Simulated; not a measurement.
The uranium ion U3+, 89 electrons, occupied as [Rn] 5f3.

Method: Dirac Kohn-Sham, PBE, spin-unpolarised, spherical densities, finite nucleus; open shells fill j = l - 1/2 first; Fermi nuclear charge, rms radius 5.8571 fm; computed with a radial shooting solver on a logarithmic mesh with Libxc functionals.

Energy parts (hartree):
total: -28063.5571
kinetic: 34314.5091
electron-nucleus: -72298.4409
Hartree: 10398.1863
exchange-correlation: -477.8117

Orbitals (lengths in bohr, moments of r in powers of bohr; <r^-3> diverges for s and p1/2; r(90%) holds 90 % of the orbital's charge):
orbital,occ.,eigenvalue (hartree),r(90%),<1/r>,<r>,<r^-3>
1s1/2,2,-4250.715,0.0253,122.4,0.01366,-
2s1/2,2,-794.6050,0.0895,30.96,0.05655,-
2p1/2,2,-767.0744,0.0775,30.95,0.04577,-
2p3/2,4,-626.4462,0.0910,22.79,0.05599,35330
3s1/2,2,-201.1928,0.217,11.27,0.1472,-
3p1/2,2,-188.4867,0.209,11.19,0.1382,-
3p3/2,4,-156.0876,0.235,9.030,0.1566,8763
3d3/2,4,-135.6539,0.210,8.934,0.1351,1559
3d5/2,6,-129.0778,0.217,8.498,0.1405,1200
4s1/2,2,-51.86357,0.459,4.831,0.3201,-
4p1/2,2,-46.10197,0.462,4.724,0.3183,-
4p3/2,4,-37.65632,0.513,3.983,0.3548,2310
4d3/2,4,-28.39666,0.521,3.802,0.3516,385.5
4d5/2,6,-26.84267,0.536,3.650,0.3626,288.7
4f5/2,6,-14.67685,0.546,3.382,0.3521,71.15
4f7/2,8,-14.27208,0.554,3.325,0.3575,66.59
5s1/2,2,-12.14533,0.943,2.141,0.6682,-
5p1/2,2,-9.90481,0.990,2.031,0.6951,-
5p3/2,4,-7.91013,1.10,1.756,0.7742,543.5
5d3/2,4,-4.61457,1.26,1.533,0.8685,74.68
5d5/2,6,-4.31889,1.31,1.476,0.8967,55.14
6s1/2,2,-2.56866,2.08,0.9049,1.471,-
6p1/2,2,-1.91721,2.34,0.8050,1.634,-
6p3/2,4,-1.58202,2.65,0.6967,1.847,88.69
5f5/2,3,-0.94981,2.25,0.9446,1.404,5.954
5f7/2,0,-0.91785,2.31,0.9216,1.438,5.430

The highest occupied level is 5f5/2 at -25.846 eV. For comparison, the ionisation energy in NIST's Atomic Spectra Database is 37 eV (measured). In exact Kohn-Sham theory the highest level is minus the ionisation energy, but local and semilocal functionals leave it too shallow, through self-interaction and a potential that decays too fast; potentials with the right tail come closer.

Beside tabulated values, note that spin-unpolarised runs miss the spin-polarisation part of the exchange energy of open shells.

Time and hardware: the run behind this took 0.18 s (wall time) on one thread (processor not recorded).
